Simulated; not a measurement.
Reactions of C2H6F3HfN (`C[N](C)[Hf]([F])([F])[F]`).

Calculated with an electronic-structure code (gas phase, PBE0-D4/def2-TZVP geometries, no zero-point term in ΔE). CCSD(T)/CBS adds triple-zeta CCSD(T) − MP2 to the extrapolated MP2 energy (def2 sets, frozen cores). This one scheme is used for every species. DFT in def2-TZVPP. Elements past krypton have def2 core potentials. For Br, Ga, Hf, I, In, K, Se outer-core shells are correlated without core-valence functions, which leaves a few kJ/mol of doubt a bond. Scalar relativity is left out up to krypton. One conformer a species, not always the lowest. Close contacts that the SMILES don't draw, and that count in the energies: H···Hf 2.70 Å in `C[S][Hf]([F])([F])[F]`.

| reaction | CCSD(T)/CBS(def2) (kJ/mol) |
| --- | --- |
| `C[N](C)[Hf]([F])([F])[F]` + `N=C=O` → `O=C=[N][Hf]([F])([F])[F]` + dimethylamine | ? |
| `C[N](C)[Hf]([F])([F])[F]` + CH₃SH → `C[S][Hf]([F])([F])[F]` + dimethylamine | -15 |
| `C[N](C)[Hf]([F])([F])[F]` + `[CH3][K]` → `[CH3][Hf]([F])([F])[F]` + `C[N](C)[K]` | 32 |
| `C[N](C)[Hf]([F])([F])[F]` + `[NH2][In]([Cl])[Cl]` → `[F][Hf]([F])([F])[Cl]` + `C[N](C)[In]([NH2])[Cl]` | 15 |
| `C[N](C)[Hf]([F])([F])[F]` + `[F][GaH][Br]` → `[F][Hf]([F])([F])[F]` + `C[N](C)[GaH][Br]` | -76 |
| `C[N](C)[Hf]([F])([F])[F]` + `C[SeH]` → `[F][Hf]([F])([F])[SeH]` + `CN(C)C` | -18 |
| `C[N](C)[Hf]([F])([F])[F]` + `[NH2][In]([NH2])[OH]` → `[NH2][Hf]([F])([F])[F]` + `C[N](C)[In]([NH2])[OH]` | 9 |
| `C[N](C)[Hf]([F])([F])[F]` + ethylmethylamine → `CC[N](C)[Hf]([F])([F])[F]` + dimethylamine | ? |
| `C[N](C)[Hf]([F])([F])[F]` + `CBS` → `[F][Hf]([F])([F])[SH]` + `CBN(C)C` | -73 |
| `C[N](C)[Hf]([F])([F])[F]` + HI → `[F][Hf]([F])([F])[I]` + dimethylamine | ? |

(1) Fill in the missing values. (Best estimate.)

Largest T1 diagnostic: 0.018, for `N=C=O`.

Results:

(1) Computed: `C[N](C)[Hf]([F])([F])[F]` + `N=C=O` → `O=C=[N][Hf]([F])([F])[F]` + dimethylamine: -62.8 kJ/mol; `C[N](C)[Hf]([F])([F])[F]` + ethylmethylamine → `CC[N](C)[Hf]([F])([F])[F]` + dimethylamine: +1.2 kJ/mol; `C[N](C)[Hf]([F])([F])[F]` + HI → `[F][Hf]([F])([F])[I]` + dimethylamine: -76.6 kJ/mol.

Wall-clock times of runs on species here (2 to 16 atoms): PBE0-D4/def2-TZVPP single point (28 runs), 0.35 to 13 s each on 2 to 4 threads, plus one NVIDIA H100 GPU for 5 of the runs; PBE0-D4/def2-TZVP vibrational analysis (25 runs), 3.6 s to 7.2 min each on 2 to 4 threads, plus one NVIDIA H100 GPU for 4 of the runs. They ran on various AMD EPYC, Arm Neoverse and Intel Xeon processors (where recorded). Some hosts and some GPUs were shared, so the times are rough. The program was a development build.
